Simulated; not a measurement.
Values are calculated unless marked as measured or tabulated.
Species: Cf10+. Configuration: [Hg] 5f6 6p2. Code: a radial shooting solver on a logarithmic mesh with Libxc functionals. Model: scalar-relativistic Kohn-Sham, LDA (Slater exchange, VWN5 correlation), spin-polarised, spherical densities, finite nucleus; open shells are filled with parallel spins first (spin-orbit coupling, left out, can overturn this in heavy ions); Fermi nuclear charge, rms radius 5.84 fm (estimated from 0.836 A^(1/3) + 0.57 fm).

Radial electron density D(r) = 4 pi r^2 rho(r):

```
   r/bohr * D(r) (the largest magnitude, 196, reaches the edge; | marks zero)
0.0005925 |   *
0.0006843 |    *
0.0007903 |     *
0.0009127 |       *
 0.001054 |        *
 0.001217 |          *
 0.001395 |            *
 0.001611 |              *
  0.00186 |                *
 0.002148 |                   *
 0.002481 |                      *
 0.002865 |                         *
 0.003309 |                            *
 0.003821 |                               *
 0.004413 |                                  *
 0.005097 |                                    *
 0.005886 |                                      *
 0.006798 |                                       *
 0.007788 |                                        *
 0.008995 |                                       *
  0.01039 |                                      *
    0.012 |                                    *
  0.01385 |                                   *
    0.016 |                                  *
  0.01848 |                                   *
  0.02134 |                                      *
  0.02465 |                                           *
  0.02846 |                                                *
  0.03287 |                                                    *
  0.03796 |                                                      *
  0.04384 |                                                     *
  0.05023 |                                                 *
  0.05801 |                                             *
    0.067 |                                           *
  0.07737 |                                            *
  0.08936 |                                                 *
   0.1032 |                                                    *
   0.1192 |                                                   *
   0.1376 |                                             *
    0.159 |                                     *
   0.1836 |                                 *
    0.212 |                                  *
   0.2448 |                                      *
   0.2828 |                                      *
    0.324 |                                *
   0.3741 |                        *
   0.4321 |                *
    0.499 |             *
   0.5763 |            *
   0.6656 |            *
   0.7686 |          *
   0.8877 |       *
    1.025 |     *
    1.184 |   *
    1.367 | *
    1.579 |*
    1.809 |*
    2.089 *
    2.413 *
    2.787 *
    3.218 *
    3.717 *
```

D(r) has 4 maxima, at r = 0.00754, 0.0386, 0.109, 0.263 bohr, and minima at 0.0156, 0.0681, 0.190 bohr, inside which lie 1.82, 10.75, 30.18 electrons.

Timing: the run behind this took 0.33 s of wall time on one thread (processor not recorded).
